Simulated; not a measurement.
Fr LXX, 18 electrons, occupied as [Ar].

Method: scalar-relativistic Kohn-Sham, r2SCAN, spin-polarised, spherical densities, finite nucleus; meta-GGA in the generalised Kohn-Sham scheme; Fermi nuclear charge, rms radius 5.6951 fm; computed with a radial shooting solver on a logarithmic mesh with Libxc functionals.

Energy parts (hartree):
part                       energy
total                 -18690.0655
kinetic                22227.0779
electron-nucleus      -42513.4269
Hartree                 1815.0554
exchange-correlation    -218.7719

Orbitals (lengths in bohr, moments of r in powers of bohr; r(max) is where P^2 peaks; r(90%) holds 90 % of the orbital's charge):
| orbital | occ. | eigenvalue (hartree) | r(max) | r(90%) | <r^4> |
|---|---|---|---|---|---|
| 1s | 2 | -3938.288 | 0.008953 | 0.0273 | 2.624e-07 |
| 2s | 2 | -888.1581 | 0.05232 | 0.0960 | 0.00003536 |
| 2p | 6 | -783.4930 | 0.04404 | 0.0922 | 0.00003016 |
| 3s | 2 | -348.4558 | 0.1429 | 0.220 | 0.001004 |
| 3p | 6 | -318.0208 | 0.1427 | 0.225 | 0.001072 |

The highest occupied level is 3p at -8653.8 eV. Summed over all electrons, <r^2> = 0.2448 bohr^2, which gives a Langevin (diamagnetic) susceptibility term of -0.194 x 10^-6 cm^3/mol.

The calculation behind this needed 0.11 s (wall time) on one thread (processor not recorded).
